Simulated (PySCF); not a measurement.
Choosing a molecule for a target property.

Each SMILES stands for a single optimised conformer of the isolated species, non-relativistic unless stated. Electronic properties by PySCF.

The conformers computed, where there is a choice (atom-mapped SMILES and torsion angles):
- `[CH2:1]=[CH:2][C:3]([CH3:4])[CH:5]1[CH:6]=[CH:7]1`: C1–C2–C3–C4 -179°, C2–C3–C5–C6 -26°
- `[SiH2:1][O:2][Si@@H:3]([Cl:4])[N:5]([SiH3:6])[SiH3:7]`: Si1–O2–Si3–Cl4 -53°, O2–Si3–N5–Si6 180°
- `[CH:1]#[C:2][C@@H:3]([SiH2:4])[C@@H:5]([CH3:6])[CH:7]=[O:8]`: C2–C3–C5–C6 146°, C3–C5–C7–O8 -134°
- `[CH3:1][CH2:2][c:3]1[cH:4][o:5][c:6]([SiH2:7])[cH:8]1`: C1–C2–C3–C4 -100°

Problem. Wanted: smallest rotational constant below 0.7 GHz (GFN2-xTB) and isotropic g value below 2.005 (unrestricted B3LYP/pcH-1, mean-field spin–orbit), at GFN2-xTB geometries. Which candidate meets both?
A. `[SiH2][C@@H]([C@@H](C)C=O)C#C` [radical]
B. `[SiH2]O[Si@@H](Cl)N([SiH3])[SiH3]` [radical]
C. `CCC1=COC([SiH2])=C1` [radical]
D. `C=C[C](C)C1C=C1` [radical]

Solution. B. Computed values:
```csv
species,smallest rotational constant,isotropic g value
[SiH2]O[Si@@H](Cl)N([SiH3])[SiH3] [radical],0.560 GHz,2.00271
CCC1=COC([SiH2])=C1 [radical],0.790 GHz,2.00332
[SiH2][C@@H]([C@@H](C)C=O)C#C [radical],1.127 GHz,2.00666
C=C[C](C)C1C=C1 [radical],1.666 GHz,2.00252
```

Cost: 4 timed runs behind this (inputs of 16 to 17 atoms) took 64 s to 3.9 min of wall time each, on one thread of various Arm Neoverse and Intel Xeon processors. The hosts were shared, so the times are rough.
